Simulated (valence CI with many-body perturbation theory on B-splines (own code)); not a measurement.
# Ac LXXXIV: electric-dipole lines

Method: valence CI with perturbative core correlation (CI+MBPT): four valence electrons over a frozen Dirac-Fock core [He], radial functions for each j: 11 s, 11 p, 9 d, 7 f, 5 g, 2 h, 1 i, with the one-electron correlation potential Σ1, the two-electron term Σ2, the three-electron term Σ3, Breit, model QED; selected CI, second order for the rest (own B-spline code, finite nucleus).

No measured spectrum was set against this ion. As an estimate, large intervals hold to a few tenths of a per cent, small ones and those within an open d or f shell to about a per cent. Among the levels kept, up to 290 cm⁻¹ of a level comes from second order outside the variational space, and about a tenth of that is noise between levels of different J, which matters for small intervals.

Lines 1 to 50 of 249 in falling wavelength, among levels below 1574.3 Ry, chosen from the strongest by gf and those to the six lowest levels. Wavelengths and rates use the calculated energies. Electric multipoles are in the length gauge, E1 and E2 with the static RPA response of the core. Weak lines are less certain than strong ones. Lines between different terms over intervals too small for the method are left out, as are lines whose strength nearly cancels. The highest levels of a list are the least certain.

Levels are named by their leading jj configuration (3d3/2^4 stands for four electrons in 3d with j = 3/2), which in mixed levels can hold well under half, so a name can repeat and another be missing. Letters in brackets count levels of one name in rising energy.

| λ vac (Å) | Upper | Lower | A (s⁻¹) | S (a.u.) with core polarisation | S without |
| --- | --- | --- | --- | --- | --- |
| 38.45 | (2s 2p1/2 2p3/2^2) J=2 [a] | (2s^2 2p3/2^2) J=2 | 4.35e+09 | 6.10e-04 | 6.11e-04 |
| 37.19 | (2s 2p1/2^2 3d5/2) J=3 | (2s 2p1/2^2 3p3/2) J=2 | 2.30e+11 | 4.08e-02 | 4.08e-02 |
| 36.59 | (2s^2 2p1/2 3d5/2) J=2 | (2s^2 2p1/2 3p3/2) J=1 | 1.52e+11 | 1.83e-02 | 1.83e-02 |
| 36.32 | (2s^2 2p3/2 3d5/2) J=3 | (2s^2 2p3/2 3p3/2) J=2 | 1.83e+11 | 3.02e-02 | 3.02e-02 |
| 35.75 | (2s^2 2p1/2 3d5/2) J=3 | (2s^2 2p1/2 3p3/2) J=2 | 2.37e+11 | 3.74e-02 | 3.74e-02 |
| 35.51 | (2s 2p1/2^2 3d5/2) J=2 | (2s 2p1/2^2 3p3/2) J=1 | 2.28e+11 | 2.51e-02 | 2.51e-02 |
| 35.32 | (2s^2 2p3/2 3d5/2) J=4 | (2s^2 2p3/2 3p3/2) J=3 | 2.66e+11 | 5.20e-02 | 5.21e-02 |
| 34.34 | (2s^2 2p3/2 3d5/2) J=2 | (2s^2 2p3/2 3p3/2) J=1 | 1.75e+11 | 1.75e-02 | 1.75e-02 |
| 33.61 | (2s 2p1/2 2p3/2^2) J=3 | (2s^2 2p3/2^2) J=2 | 2.29e+10 | 3.01e-03 | 3.01e-03 |
| 31.07 | (2s 2p1/2^2 2p3/2) J=2 | (2s^2 2p1/2 2p3/2) J=2 | 2.48e+10 | 1.83e-03 | 1.84e-03 |
| 29.79 | (2s 2p1/2^2 2p3/2) J=2 | (2s^2 2p1/2 2p3/2) J=1 | 2.99e+10 | 1.95e-03 | 1.96e-03 |
| 25.35 | (2s 2p1/2 2p3/2^2) J=1 [a] | (2s^2 2p3/2^2) J=2 | 4.93e+10 | 1.19e-03 | 1.19e-03 |
| 25.06 | (2s 2p1/2 2p3/2^2) J=2 [b] | (2s^2 2p3/2^2) J=2 | 3.77e+10 | 1.46e-03 | 1.47e-03 |
| 24.17 | (2s 2p1/2^2 2p3/2) J=1 | (2s^2 2p1/2 2p3/2) J=2 | 9.00e+10 | 1.88e-03 | 1.88e-03 |
| 23.39 | (2s 2p1/2^2 2p3/2) J=1 | (2s^2 2p1/2 2p3/2) J=1 | 1.96e+10 | 3.71e-04 | 3.72e-04 |
| 11.63 | (2s 2p1/2 2p3/2 3d3/2) J=3 [b] | (2s 2p1/2 2p3/2 3p1/2) J=2 [b] | 2.84e+12 | 1.54e-02 | 1.54e-02 |
| 11.56 | (2s^2 2p1/2 3d3/2) J=1 | (2s^2 2p1/2 3p1/2) J=0 | 3.72e+12 | 8.49e-03 | 8.49e-03 |
| 11.53 | (2s 2p1/2 2p3/2 3d3/2) J=2 [b] | (2s 2p1/2 2p3/2 3p1/2) J=2 [b] | 3.91e+12 | 1.48e-02 | 1.48e-02 |
| 11.39 | (2s 2p1/2 2p3/2 3d3/2) J=1 [b] | (2s 2p1/2 2p3/2 3p1/2) J=2 [b] | 5.09e+12 | 1.11e-02 | 1.11e-02 |
| 11.29 | (2s^2 2p3/2 3d3/2) J=2 | (2s^2 2p3/2 3p1/2) J=2 | 2.94e+12 | 1.04e-02 | 1.04e-02 |
| 11.29 | (2s^2 2p3/2 3d3/2) J=2 | (2s^2 2p3/2 3p1/2) J=1 | 3.01e+12 | 1.07e-02 | 1.07e-02 |
| 11.26 | (2s 2p1/2 2p3/2 3d3/2) J=2 [a] | (2s 2p1/2 2p3/2 3p1/2) J=2 [a] | 2.95e+12 | 1.04e-02 | 1.04e-02 |
| 11.25 | (2s 2p1/2^2 3d3/2) J=1 | (2s 2p1/2^2 3p1/2) J=0 | 4.13e+12 | 8.72e-03 | 8.72e-03 |
| 11.20 | (2s^2 2p3/2 3d3/2) J=3 | (2s^2 2p3/2 3p1/2) J=2 | 6.12e+12 | 2.97e-02 | 2.97e-02 |
| 11.19 | (2s 2p1/2 2p3/2 3d3/2) J=2 [c] | (2s 2p1/2 2p3/2 3p1/2) J=2 [c] | 1.48e+12 | 5.11e-03 | 5.11e-03 |
| 11.18 | (2s 2p1/2^2 3p3/2) J=1 | (2s 2p1/2^2 3s) J=0 | 6.03e+12 | 1.25e-02 | 1.25e-02 |
| 11.17 | (2s 2p1/2 2p3/2 3p3/2) J=1 [a] | (2s 2p1/2 2p3/2 3s) J=1 [a] | 7.10e+12 | 1.47e-02 | 1.47e-02 |
| 11.17 | (2s 2p1/2^2 3d3/2) J=2 | (2s 2p1/2^2 3p1/2) J=1 | 6.15e+12 | 2.12e-02 | 2.12e-02 |
| 11.17 | (2s 2p1/2 2p3/2 3d3/2) J=2 [c] | (2s 2p1/2 2p3/2 3p1/2) J=1 [b] | 4.49e+12 | 1.54e-02 | 1.54e-02 |
| 11.16 | (2s 2p1/2 2p3/2 3d3/2) J=3 [c] | (2s 2p1/2 2p3/2 3p1/2) J=2 [c] | 6.19e+12 | 2.97e-02 | 2.97e-02 |
| 11.15 | (2s 2p1/2 2p3/2 3d3/2) J=3 [a] | (2s 2p1/2 2p3/2 3p1/2) J=2 [a] | 5.58e+12 | 2.67e-02 | 2.67e-02 |
| 11.14 | (2s 2p1/2 2p3/2 3d3/2) J=2 [a] | (2s 2p1/2 2p3/2 3p1/2) J=1 [a] | 3.09e+12 | 1.06e-02 | 1.06e-02 |
| 11.14 | (2s^2 2p1/2 3d3/2) J=2 | (2s^2 2p1/2 3p1/2) J=1 | 6.21e+12 | 2.12e-02 | 2.12e-02 |
| 11.13 | (2s^2 2p3/2 3d3/2) J=1 | (2s^2 2p3/2 3p1/2) J=1 | 5.11e+12 | 1.04e-02 | 1.04e-02 |
| 11.11 | (2s 2p1/2 2p3/2 3d3/2) J=4 | (2s 2p1/2 2p3/2 3p1/2) J=3 | 6.22e+12 | 3.79e-02 | 3.79e-02 |
| 11.10 | (2s 2p1/2 2p3/2 3p3/2) J=2 [b] | (2s 2p1/2 2p3/2 3s) J=2 [b] | 5.55e+12 | 1.87e-02 | 1.87e-02 |
| 11.09 | (2s 2p1/2 2p3/2 3d3/2) J=1 [a] | (2s 2p1/2 2p3/2 3p1/2) J=1 [a] | 5.31e+12 | 1.07e-02 | 1.07e-02 |
| 11.07 | (2s^2 2p3/2 3p3/2) J=1 | (2s^2 2p3/2 3s) J=1 | 7.70e+12 | 1.55e-02 | 1.55e-02 |
| 11.06 | (2s 2p1/2 2p3/2 3p3/2) J=2 [c] | (2s 2p1/2 2p3/2 3s) J=1 [c] | 7.92e+12 | 2.64e-02 | 2.64e-02 |
| 11.05 | (2s 2p1/2 2p3/2 3p3/2) J=3 [c] | (2s 2p1/2 2p3/2 3s) J=2 [c] | 7.95e+12 | 3.70e-02 | 3.70e-02 |
| 11.02 | (2s 2p1/2 2p3/2 3d3/2) J=3 [b] | (2s 2p1/2 2p3/2 3p1/2) J=3 | 3.09e+12 | 1.43e-02 | 1.43e-02 |
| 10.99 | (2s 2p1/2 2p3/2 3p3/2) J=4 | (2s 2p1/2 2p3/2 3s) J=3 | 8.23e+12 | 4.86e-02 | 4.86e-02 |
| 10.99 | (2s 2p1/2 2p3/2 3p3/2) J=2 [a] | (2s 2p1/2 2p3/2 3s) J=1 [a] | 4.10e+12 | 1.34e-02 | 1.34e-02 |
| 10.96 | (2s^2 2p3/2 3p3/2) J=3 | (2s^2 2p3/2 3s) J=2 | 9.66e+12 | 4.40e-02 | 4.40e-02 |
| 10.96 | (2s 2p1/2 2p3/2 3p3/2) J=3 [b] | (2s 2p1/2 2p3/2 3s) J=2 [b] | 3.59e+12 | 1.63e-02 | 1.63e-02 |
| 10.94 | (2s 2p1/2 2p3/2 3p3/2) J=3 [a] | (2s 2p1/2 2p3/2 3s) J=2 [a] | 9.57e+12 | 4.33e-02 | 4.33e-02 |
| 10.93 | (2s 2p1/2 2p3/2 3d3/2) J=2 [b] | (2s 2p1/2 2p3/2 3p1/2) J=3 | 1.60e+12 | 5.14e-03 | 5.14e-03 |
| 10.90 | (2s 2p1/2 2p3/2 3p3/2) J=1 [b] | (2s 2p1/2 2p3/2 3s) J=2 [b] | 7.80e+12 | 1.50e-02 | 1.50e-02 |
| 10.83 | (2s 2p1/2 2p3/2 3p3/2) J=2 [d] | (2s 2p1/2 2p3/2 3s) J=2 [c] | 3.84e+12 | 1.21e-02 | 1.21e-02 |
| 10.81 | (2s^2 2p1/2 3p3/2) J=2 | (2s^2 2p1/2 3s) J=1 | 1.00e+13 | 3.12e-02 | 3.12e-02 |

Run time: the run behind this took 3.2 min of wall time on one thread of Arm Neoverse V2. The host was shared with other jobs, which can slow a run.
